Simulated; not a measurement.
C4H8Br2MnN2⁺, that is Mn(dadMe)Br2 with one electron fewer. Total charge 1; quintet. Geometry PBE-D4/def2-SVP; atoms count from 1.

```xyz
17

Mn   -1.095   -0.395   -0.857
N    -0.715    0.058    1.128
C    -1.686    0.005    2.205
C     0.531    0.350    1.347
C     1.433    0.359    0.190
N     0.932    0.021   -0.959
C     1.733    0.013   -2.168
H    -2.503    0.722    1.985
H    -1.225    0.227    3.188
H    -2.151   -1.003    2.226
H     0.911    0.585    2.360
H     2.497    0.643    0.306
H     2.776    0.334   -1.975
H     1.713   -1.008   -2.603
H     1.265    0.683   -2.919
Br   -3.269    0.308   -0.881
Br   -1.147   -1.902   -2.574
```

The relaxed charge 1 quintet is spin-contaminated (final ⟨S²⟩ up to 6.17, 6.00 for a pure state).

(1) Estimate the Mulliken populations from the PBE0/def2-TZVP orbitals of the program.

(2) Where does the spin sit?

(3) And the Mayer bond orders between heavy atoms (over 0.3)?

## Answers

(1) 
```csv
atom,charge (e),spin (α − β),d electrons
Mn1,0.54,4.19,5.31
N2,-0.09,-0.07,–
C3,-0.29,0.00,–
C4,0.04,0.04,–
C5,0.04,0.04,–
N6,-0.09,-0.07,–
C7,-0.29,0.00,–
H8,0.20,0.00,–
H9,0.16,0.00,–
H10,0.19,0.00,–
H11,0.20,0.00,–
H12,0.20,0.00,–
H13,0.16,0.00,–
H14,0.20,0.00,–
H15,0.19,0.00,–
Br16,-0.19,-0.06,–
Br17,-0.19,-0.06,–
```
Mulliken values depend strongly on the basis.

(2) Summed by element: Mn 4.19, N -0.14, C 0.08, H -0.01, Br -0.12, of 4 unpaired in all. Largest on single atoms: Mn1 4.19, N2 -0.07, N6 -0.07.

(3) Mn1–N2 0.53 (2.07 Å); Mn1–N6 0.53 (2.07 Å); Mn1–Br16 1.14 (2.29 Å); Mn1–Br17 1.14 (2.29 Å); N2–C3 0.91 (1.45 Å); N2–C4 1.70 (1.30 Å); C4–C5 1.09 (1.47 Å); C5–N6 1.70 (1.30 Å); N6–C7 0.91 (1.45 Å).
